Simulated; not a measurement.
Values are calculated unless marked as measured or tabulated.
Ni2+, configuration [Ne] 3s2 3p5.5 3d8 4s0.5 (fractional occupations, a model configuration).

Level of theory: scalar-relativistic Kohn-Sham, PBE, spin-unpolarised, spherical densities, point nucleus (a radial shooting solver on a logarithmic mesh with Libxc functionals).

Energy parts (eV):
part                      energy
total                 -41313.820
kinetic                41888.968
electron-nucleus      -98555.602
Hartree                17054.718
exchange-correlation   -1701.904

Orbitals (lengths in bohr, moments of r in powers of bohr; <r^-3> diverges for s and p1/2; r(max) is where P^2 peaks):
orbital  occ.  eigenvalue (eV)   <1/r>     <r^2>   r(max)  <r^-3>
1s          2        -8238.586   28.09  0.003935  0.03540       -
2s          2        -1006.356   6.072   0.07077   0.2045       -
2p          6        -869.3988   5.959   0.05686   0.1648   624.8
3s          2        -134.9678   1.923    0.6283   0.6388       -
3p        5.5         -95.2107   1.779    0.7058   0.6459   80.12
3d          8         -31.9962   1.419     1.128   0.6249   7.471
4s        0.5         -22.8477  0.5675     6.015    1.984       -
4p          0         -15.9671  0.4659     8.721    2.362   5.884

The highest occupied level is 4s at -22.848 eV. Summed over all electrons, <r^2> = 17.66 bohr^2, which gives a Langevin (diamagnetic) susceptibility term of -14 x 10^-6 cm^3/mol.

The run behind this took 0.14 s on one thread (processor not recorded).
